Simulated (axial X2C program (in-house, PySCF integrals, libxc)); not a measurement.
## Spin–orbit effects down a group: molecules with Mg, MP2

Calculated with an axial X2C code built on PySCF integrals, spin-free (one-electron X2C) or two-component (2c: spin–orbit coupling with atomic mean-field Coulomb and Gaunt terms, which also bring small scalar terms), in Dyall basis sets with cores contracted in-house; open shells are unrestricted.

Basis sets: Ba dyall-cv3z, Mg dyall-cv3z, Ra dyall-cv3z, Sr dyall-cv3z. Frozen shells (counts by l): MgSr Sr 3s2p1d, Mg 2s1p, 12 electrons correlated; MgBa Ba 4s3p2d, Mg 2s1p, 12 electrons correlated; MgRa Ra 5s4p3d1f, Mg 2s1p, 12 electrons correlated. Where the outer core of a metal is frozen, bonds come out longer and ionisation energies lower.

```json
{"molecule": "MgSr", "spin-free state": "M_S = 0, Λ = 0", "Re (Å)": "4.407", "ωe (cm⁻¹)": "44.6", "De (eV)": "0.07", "2c state": "Ω = 0", "Re 2c (Å)": "4.408", "ωe 2c (cm⁻¹)": "44.6", "De 2c (eV)": "0.06"}
{"molecule": "MgBa", "spin-free state": "M_S = 0, Λ = 0", "Re (Å)": "4.558", "ωe (cm⁻¹)": "43.5", "De (eV)": "0.07", "2c state": "Ω = 0", "Re 2c (Å)": "4.558", "ωe 2c (cm⁻¹)": "43.5", "De 2c (eV)": "0.07"}
{"molecule": "MgRa", "spin-free state": "M_S = 0, Λ = 0", "Re (Å)": "4.739", "ωe (cm⁻¹)": "37.9", "De (eV)": "0.06", "2c state": "Ω = 0", "Re 2c (Å)": "4.733", "ωe 2c (cm⁻¹)": "37.8", "De 2c (eV)": "0.06"}
```

(1) Work out the shifts from the spin-free to the two-component result.

Each entry is the lowest single determinant of a limited PBE0 search at one distance. De goes to single-determinant-based atoms at the same level (for ions the charge split of lowest energy) and is withheld (n/a) where an atom does not fit its ground term or J level. Main or longest-lived isotopes.

Results:

(1) 

| molecule | 2c state | ΔRe (Å) | Δωe (cm⁻¹) | ΔDe (eV) |
| --- | --- | --- | --- | --- |
| MgSr | Ω = 0 | 0.001 | 0.0 | -0.01 |
| MgBa | Ω = 0 | 0.000 | 0.0 | 0.00 |
| MgRa | Ω = 0 | -0.006 | -0.1 | 0.00 |

Shifts of one unit in the last digit are rounding.

Timing: 6 timed runs behind this (inputs of 2 atoms) needed 4.2 to 13 s of wall time each (median 7.8 s), on one thread of various Arm Neoverse and Intel Xeon processors. The hosts were shared, so the times are rough.
